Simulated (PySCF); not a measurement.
**Telling isomers of C5H7FSi apart by NMR**

Averaged over atoms made equivalent by symmetry, fast rotation or ring inversion, one computed conformer, non-relativistic Hamiltonian, isolated molecule. Structure optimised with GFN2-xTB; NMR shieldings at PBE0/pcSseg-1/GIAO; PySCF 2.14.

Chemical shifts δ = σref − σ; TMS for ¹H and ¹³C, all at this level. Splittings of carbon signals by F and P are missing where no couplings were computed. Where no couplings were computed, multiplicities follow the n + 1 count of equivalent neighbours, and m marks all less simple cases (inequivalent or close neighbours, rings, F or P nearby). Shifts are as computed. Against solution values, carbons near 30 ppm lie about +3 ppm off and those near 130 ppm about +5 ppm. Of 1309 compounds with measured shifts, 239 miss one by over three times the rms of a fit or turn the order of signals round; such compounds aren't used in these exercises.

(1) Tabulate the signals of `C#C[C@@]1([SiH3])C[C@H]1F`, `C#C[Si@@H]1CC[C@H]1F`, `CC#C[C@]1(F)C[SiH2]1` and their relative energies.

(2) What is the quickest way to tell C#C[Si@@H]1CC[C@H]1F from CC#C[C@]1(F)C[SiH2]1?

(3) What is the quickest way to tell C#C[C@@]1([SiH3])C[C@H]1F from C#C[Si@@H]1CC[C@H]1F?

(4) What is the quickest way to tell C#C[C@@]1([SiH3])C[C@H]1F from CC#C[C@]1(F)C[SiH2]1?

Results:

(1) 
```tsv
SMILES	carbon types	δC	δH	E rel. (kcal/mol)
C#C[C@@]1([SiH3])C[C@H]1F	2×C 2×CH 1×CH2	87.3, 78.1, 72.5, 21.0, 2.4	4.42 (m, 1H), 3.93 (s, 3H), 1.30 (m, 1H), 1.23 (s, 1H), 0.81 (m, 1H)	17.5
C#C[Si@@H]1CC[C@H]1F	1×C 2×CH 2×CH2	107.8, 96.0, 87.3, 33.1, 7.8	5.48 (m, 1H), 5.17 (m, 1H), 2.92 (m, 1H), 2.52 (m, 1H), 2.26 (d, 1H), 1.47 (m, 1H), 1.28 (m, 1H)	0.0
CC#C[C@]1(F)C[SiH2]1	3×C 1×CH2 1×CH3	97.4, 84.5, 75.5, 13.3, 5.6	3.27 (m, 1H), 2.89 (m, 1H), 2.16 (s, 3H), 1.39 (m, 1H), 1.13 (m, 1H)	18.5
```

Energies are electronic energies at PBE0/pcSseg-1 on these geometries, without zero-point or thermal terms, each for the one conformer computed, which needn't be the lowest.

(2) Both give the same number of carbon signals, but DEPT or the intensities differ. The first has a terminal alkyne carbon (CH) at 107.8 ppm, the second a propargylic methyl carbon (CH3) at 5.6 ppm. Their most deshielded carbons lie at 107.8 and 97.4 ppm. In the proton spectra the most deshielded non-exchanging signals are 5.48 (m, 1H) and 3.27 (m, 1H).

(3) Both give the same number of carbon signals, but DEPT or the intensities differ. The first has a three-membered-ring carbon (C) at 2.4 ppm, the second a terminal alkyne carbon (CH) at 107.8 ppm. Their most deshielded carbons lie at 87.3 and 107.8 ppm. In the proton spectra the most deshielded non-exchanging signals are 4.42 (m, 1H) and 5.48 (m, 1H).

(4) Both give the same number of carbon signals, but DEPT or the intensities differ. The first has a three-membered-ring carbon (CH) at 78.1 ppm, the second a propargylic methyl carbon (CH3) at 5.6 ppm. Their most deshielded carbons lie at 87.3 and 97.4 ppm. In the proton spectra the most deshielded non-exchanging signals are 4.42 (m, 1H) and 3.27 (m, 1H).

Run times: 3 timed runs behind this (PBE0/pcSseg-1 NMR shielding; inputs of 14 atoms) needed 20 to 48 s of wall time each, on one thread of Arm Neoverse N1 or Arm Neoverse V1. The hosts were shared with other jobs.
